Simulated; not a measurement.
Reactions of CH7GaO2Si, SMILES `CO[SiH](O)[GaH2]`.

Isolated molecules relaxed with PBE0-D4/def2-TZVP; ΔE leaves out vibrations. CCSD(T)/CBS adds triple-zeta CCSD(T) − MP2 to the extrapolated MP2 energy (def2 sets, frozen cores). This one scheme is used for every species. DFT in def2-TZVPP. For Ga outer-core shells are correlated without core-valence functions, which leaves a few kJ/mol of doubt a bond. Scalar relativity is left out up to krypton. Each species was taken in one conformer, which may not be the lowest.

| reaction | CCSD(T)/CBS(def2) (kJ/mol) |
| --- | --- |
| `CO[SiH](O)[GaH2]` + `C=N` → `C=N[SiH](O)[GaH2]` + CH₃OH | 63 |
| `CO[SiH](O)[GaH2]` + SiH₄ → `O[SiH]([SiH3])[GaH2]` + CH₃OH | ? |
| `CO[SiH](O)[GaH2]` → `C[O][GaH2]` + `O[SiH]` | 229 |
| `CO[SiH](O)[GaH2]` → `[OH][GaH2]` + `CO[SiH]` | ? |
| `CO[SiH](O)[GaH2]` → `[GaH3]` + `CO[Si]O` | 135 |
| `CO[SiH](O)[GaH2]` + HCl → `CO[SiH](O)Cl` + `[GaH3]` | -111 |

Task: Fill in the missing values. (Best estimate.)

Result: the program gave: `CO[SiH](O)[GaH2]` + SiH₄ → `O[SiH]([SiH3])[GaH2]` + CH₃OH: +108.8 kJ/mol; `CO[SiH](O)[GaH2]` → `[OH][GaH2]` + `CO[SiH]`: +219.6 kJ/mol.

Largest T1 diagnostic: 0.016, for `O[SiH]`.

Wall times of runs on species here: PBE0-D4/def2-TZVP vibrational analysis (13 runs), 1.5 s to 2.7 min each. They ran on 2 to 4 threads of AMD EPYC 7R13 or Arm Neoverse V2 (where recorded), plus one NVIDIA H100 GPU for 2 of the runs. Some shared hosts and GPUs; development build.
